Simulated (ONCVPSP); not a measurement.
Transferability test, ONCV potential for chromium (Cr)

* Element: chromium
* Generator: ONCVPSP 4.0.1
* Type: optimised norm-conserving Vanderbilt (ONCV)
* Functional: PBE
* Relativity: fully relativistic
* Frozen core: [Ne]
* Valence charge: 14
* Reference configuration: 3s2 3p6 3d3 (charge +3)
* Partial waves: 3s: rc 1.00 bohr, ncon 4, nbas 8, qcut 8 1/bohr, 1 projector; 3p: rc 0.95 bohr, ncon 4, nbas 9, qcut 8.1 1/bohr, 2 projectors, debl 1.7 Ha; 3d: rc 1.15 bohr, ncon 4, nbas 9, qcut 15.8 1/bohr, 2 projectors, debl 1.2 Ha; f scattering state at 0.16 Ha: rc 1.05 bohr, ncon 5, nbas 8, qcut 11.9 1/bohr, 2 projectors, debl 1.8 Ha
* Local potential: polynomial inside 0.65 bohr (lpopt 2, dvloc0 6 Ha)
* Core correction: Teter function, fcfact 3.75, rcfact 1.2

Open shells are filled in proportion to 2j + 1.

In the p channel the program set the typed energies aside and used -3.064, 0.250 Ha (j = l + 1/2; the other j can differ). In the d channel the program set the typed energies aside and used -1.436, 0.250 Ha (j = l + 1/2; the other j can differ).

Energies are relative to the spin-unpolarised reference configuration 3s2 3p6 3d3; without spin polarisation the order of configurations can differ from experiment. Not all tests gave a result: 1 of 4 tests not solved or not reliable.

```
valence configuration  charge  ΔE all-electron (eV)  error AE − PS (meV)
      3s2 3p6 3d5 4s1       0               -53.702                  +93
          3s2 3p6 3d5      +1               -46.800                  +17
          3s2 3p6 3d4      +2               -30.748                 +8.2
```

Levels in the configuration 3s2 3p6 3d5 4s1:

```tsv
level	all-electron (eV)	pseudo (eV)
3s j=1/2	-73.976	-73.901
3p j=3/2	-45.097	-45.021
3p j=1/2	-46.113	-46.036
3d j=5/2	-2.883	-2.841
3d j=3/2	-2.960	-2.918
4s j=1/2	-4.007	-4.060
```

Timing: the ONCVPSP run behind this took 9.4 s on one thread (processor not recorded).
